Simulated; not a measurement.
Species: U XV. Configuration: [Kr] 4d10 4f14 5p6 5d10 6d2 (not the ground configuration). Calculated with a radial shooting solver on a logarithmic mesh with Libxc functionals: scalar-relativistic Kohn-Sham, PBEsol, spin-polarised, spherical densities, point nucleus; open shells are filled with parallel spins first (spin-orbit coupling, left out, can overturn this in heavy ions).

Unscreened Slater integrals over Kohn-Sham orbitals (cm^-1). They are taken over the spin-up orbitals. Empty in this configuration: 5s.

| integral | value |
|---|---|
| F0(6d,6d) | 123610 |
| F2(6d,6d) | 67188 |
| F4(6d,6d) | 47004 |
| F0(6d,5d) | 150040 |
| F2(6d,5d) | 51082 |
| F4(6d,5d) | 26546 |
| G0(6d,5d) | 10569 |
| G2(6d,5d) | 14454 |
| G4(6d,5d) | 12894 |
| F0(6d,5p) | 153290 |
| F2(6d,5p) | 46975 |
| G1(6d,5p) | 16872 |
| G3(6d,5p) | 14162 |
| F0(6d,4f) | 166910 |
| F2(6d,4f) | 26365 |
| F4(6d,4f) | 11824 |
| G1(6d,4f) | 6250.6 |
| G3(6d,4f) | 7049.5 |
| G5(6d,4f) | 6096.0 |
| F0(6d,5s) | 155900 |
| G2(6d,5s) | 18058 |
| F0(5d,5d) | 239430 |
| F2(5d,5d) | 127790 |
| F4(5d,5d) | 87817 |
| F0(5d,5p) | 253200 |
| F2(5d,5p) | 133780 |
| G1(5d,5p) | 167510 |
| G3(5d,5p) | 106340 |
| F0(5d,4f) | 300780 |
| F2(5d,4f) | 85507 |
| F4(5d,4f) | 42388 |
| G1(5d,4f) | 24671 |
| G3(5d,4f) | 26067 |
| G5(5d,4f) | 21857 |
| F0(5d,5s) | 263440 |
| G2(5d,5s) | 119230 |
| F0(5p,5p) | 270580 |
| F2(5p,5p) | 146360 |
| F0(5p,4f) | 332120 |
| F2(5p,4f) | 105790 |
| G2(5p,4f) | 32999 |
| G4(5p,4f) | 30385 |
| F0(5p,5s) | 284020 |
| G1(5p,5s) | 188830 |
| F0(4f,4f) | 565930 |
| F2(4f,4f) | 292230 |
| F4(4f,4f) | 188780 |
| F6(4f,4f) | 137490 |
| F0(4f,5s) | 361880 |
| G3(4f,5s) | 42521 |
| F0(5s,5s) | 300730 |

Derived for the open shells (J is the average intra-shell exchange parameter used in DFT+U). 6d: Racah B = F2/49 - 5 F4/441 = 838.3 cm^-1, C = 35 F4/441 = 3730 cm^-1, C/B = 4.45, F4/F2 = 0.700, J = (F2 + F4)/14 = 8157 cm^-1.

Run time: the calculation behind this took 0.29 s of wall time on one thread (processor not recorded).
